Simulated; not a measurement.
Ho II, configuration [Xe] 4f11 6s0.75 6p0.25 (fractional occupations, a model configuration).

Calculated with a radial shooting solver on a logarithmic mesh with Libxc functionals: Dirac Kohn-Sham, BLYP, spin-unpolarised, spherical densities, finite nucleus; open shells fill j = l - 1/2 first; Fermi nuclear charge, rms radius 5.2022 fm.

Energy parts (hartree):
total: -12627.9098
kinetic: 13892.3069
electron-nucleus: -31172.0586
Hartree: 4924.3366
exchange-correlation: -272.4946

Orbitals (lengths in bohr, moments of r in powers of bohr; <r^-3> diverges for s and p1/2; r(90%) holds 90 % of the orbital's charge):
orbital  occ.  eigenvalue (hartree)  <r^-3>      <r^2>  r(90%)       <r^4>  small-component weight
1s1/2       2             -2037.249       -  0.0005882  0.0376   9.257e-07                6.27e-02
2s1/2       2             -340.7853       -   0.009110   0.136   0.0001441                1.40e-02
2p1/2       2             -324.4179       -   0.006580   0.120  0.00008839                1.40e-02
2p3/2       4             -292.9156   11590   0.007803   0.130   0.0001195                1.29e-02
3s1/2       2             -76.28411       -    0.06030   0.337    0.005499                4.48e-03
3p1/2       2             -69.11242       -    0.05588   0.329    0.004949                4.43e-03
3p3/2       4             -62.53352    2509    0.06278   0.348    0.006195                4.11e-03
3d3/2       4             -50.21787   425.9    0.04960   0.320    0.004385                3.99e-03
3d5/2       6             -48.78021   373.9    0.05152   0.326    0.004700                3.90e-03
4s1/2       2             -15.25219       -     0.3041   0.746      0.1348                1.44e-03
4p1/2       2             -12.40391       -     0.3183   0.770      0.1519                1.36e-03
4p3/2       4             -10.92733   563.6     0.3566   0.815      0.1908                1.24e-03
4d3/2       4              -6.23503   81.65     0.4049   0.888      0.2684                1.06e-03
4d5/2       6              -5.96723   70.47     0.4201   0.905      0.2892                1.03e-03
5s1/2       2              -2.09253       -      1.840    1.85       5.088                2.91e-04
5p1/2       2              -1.32618       -      2.379    2.13       8.967                2.26e-04
5p3/2       4              -1.14155   68.84      2.759    2.30       12.15                1.96e-04
4f5/2       6              -0.37575   10.01     0.9768    1.48       3.443                6.03e-04
4f7/2       5              -0.33989   9.541      1.039    1.52       4.086                5.87e-04
6s1/2    0.75              -0.33727       -      14.95    5.31       338.7                3.62e-05
5d3/2       0              -0.26208   3.151      9.113    4.43       165.6                6.29e-05
5d5/2       0              -0.25220   2.606      9.701    4.57       187.0                5.87e-05
6p1/2    0.25              -0.21674       -      23.57    6.70       853.0                2.31e-05
6p3/2       0              -0.20133   5.930      26.45    7.08        1066                2.11e-05

The highest occupied level is 6p1/2 at -5.898 eV. The configuration is held as typed, so some empty levels lie below it. The density falls to 0.001 e/bohr^3 at r = 4.43 bohr. Summed over all electrons, <r^2> = 55.50 bohr^2, which gives a Langevin (diamagnetic) susceptibility term of -44 x 10^-6 cm^3/mol.

Cost: the calculation behind this needed 0.19 s on one thread (processor not recorded).
